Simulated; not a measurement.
Cost against result

Saddle point of CH₆BNO, singlet (CH₆BNO ([CH3][NH][BH][OH]) → CH₅N ([CH3][NH2]) + BHO ([BH][O]) (still joined by a long B–N bond); bonds formed: N2–H5; bonds broken: O4–H5; bonds weakened to dative contacts: B1–N2), PBE0-D4/def2-TZVP structure:

B1  (-1.031, 0.964, 0.203)
N2  (0.376, 0.362, -0.134)
C3  (0.635, -1.053, 0.116)
O4  (-1.468, 1.266, -0.986)
H5  (-0.271, 0.747, -1.154)
H6  (-1.484, 1.056, 1.306)
H7  (1.165, 0.940, 0.133)
H8  (0.752, -1.263, 1.182)
H9  (1.534, -1.380, -0.409)
H10  (-0.208, -1.637, -0.258)
(Å)

Barriers are electronic and count from the start structure reached by relaxing down the imaginary mode.

Basis: as named in each row; cores frozen in the correlated methods. B3LYP uses VWN-RPA correlation. Extrapolation: Hartree–Fock as exp(−7.88 √X), correlation as X^−2.97.

Times are rough, for one single point on 4 threads of a shared host (Arm Neoverse V2).

The estimate by CCSD(T) at an estimated basis limit (MP2 extrapolated from triple and quadruple zeta, plus CCSD(T) − MP2 in triple zeta) is 47.49 kcal/mol.

```tsv
method	basis	time (s)	barrier (kcal/mol)	method less estimate
HF	STO-3G	under 1	73.19	25.70
PBE-D4	STO-3G	under 1	35.12	-12.36
SPW92	def2-SVP	under 1	37.46	-10.03
B3LYP-D4	6-31G	under 1	47.51	0.02
PBE-D4	def2-SVP	under 1	39.64	-7.84
PBE0-D4	def2-SVP	under 1	44.55	-2.93
SPW92	def2-TZVPP	under 1	39.63	-7.86
PBE-D4	def2-TZVPP	1	41.60	-5.89
BLYP-D4	def2-TZVPP	1	43.75	-3.74
BHLYP-D4	def2-TZVPP	1	52.68	5.20
B3LYP-D4	def2-TZVPP	1	47.34	-0.15
PBE0-D4	def2-TZVPP	2	46.15	-1.34
CCSD(T)	def2-SVP	2	46.05	-1.44
CAM-B3LYP-D4	def2-TZVPP	2	48.21	0.73
wB97M-V	def2-SVP	2	45.35	-2.14
r2SCAN-D4	def2-TZVPP	2	45.13	-2.36
r2SCAN0-D4	def2-TZVPP	2	48.28	0.79
B2PLYP	def2-TZVPP	3	47.09	-0.40
PBE-QIDH	def2-TZVPP	3	47.83	0.34
RPA on PBE	def2-TZVPP	3	45.71	-1.77
wB97X-V	def2-TZVPP	4	47.64	0.15
wB97M-V	def2-TZVPP	4	47.25	-0.24
B97M-V	def2-TZVPP	5	48.70	1.22
MP2	def2-QZVPP	10	45.68	-1.81
CCSD(T)	def2-TZVPP	40	47.23	-0.26
```

All methods are single points on the PBE0-D4 structures.

The T1 diagnostic stays at or below 0.016.

Labels in which every atom is bracketed show which atoms are joined, not bond orders.
